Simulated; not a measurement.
Ideal-gas functions of CH4ClInOS (`C[O][In]([SH])[Cl]`) at 400 K and 1 bar, from a frequency run at PBE0-D4/def2-TZVP.

Molar mass 214.38 g/mol, point group C1 (symmetry number 1), electronic degeneracy 1, moments of inertia 226.409, 351.845, 575.07 u Å². Harmonic wavenumbers (cm⁻¹, unscaled): 26, 68, 75, 87, 121, 234, 241, 345, 385, 550, 699, 1107, 1170, 1198, 1477, 1491, 1498, 2701, 3001, 3065, 3074.

Use S(trans) = R[1.5 ln M + 2.5 ln T − 1.1517]; rotational temperatures θ = 24.2544 K / I; S(rot) = R[ln(√π/σ · √(T³/θAθBθC)) + 1.5]; for each mode x = 1.438777 ν̃/T, S = R[x/(eˣ − 1) − ln(1 − e⁻ˣ)] and H = RT x/(eˣ − 1); 1 cm⁻¹ = 0.0119627 kJ/mol; R = 8.31446 J/(mol·K).

Task: By hand: the entropy, in J/(mol·K).

Result: Translation 181.9. Rotation: θ = 0.1071, 0.0689, 0.0422 K, giving 125.5. Vibration, mode by mode: 28.02, 20.04, 19.23, 18.01, 15.30, 9.99, 9.76, 7.03, 6.24, 3.88, 2.54, 0.79, 0.65, 0.60, 0.26, 0.25, 0.24, 0.01, 0.00, 0.00, 0.00, in all 142.8. Electronic 0.0. Sum 450.2 J/(mol·K).

Task: By hand: H − E and G − E in kJ/mol, counted from the electronic energy.

Result: Zero-point energy ½ × 22613 × 0.0119627 = 135.3; thermal vibration 24.6; translation, rotation and pV give 4 RT = 13.3. H − E = 173.2 kJ/mol, and G − E = 173.2 − 400 × 450.2/1000 = -6.9 kJ/mol.

Vibration gives 32 % of the entropy, 100.6 J/(mol·K) of it from the modes under 150 cm⁻¹: soft modes count most, and the harmonic formula is weakest for them. The sum counts one conformer and one mirror image; others add a mixing term.

Wall times of runs on this molecule (9 atoms): PBE0-D4/def2-TZVP relaxation, 1.9 min; PBE0-D4/def2-TZVP vibrational analysis, 2.9 min. They ran on 4 threads of Arm Neoverse V2. The hosts were shared, so the times are rough. The program was a development build.
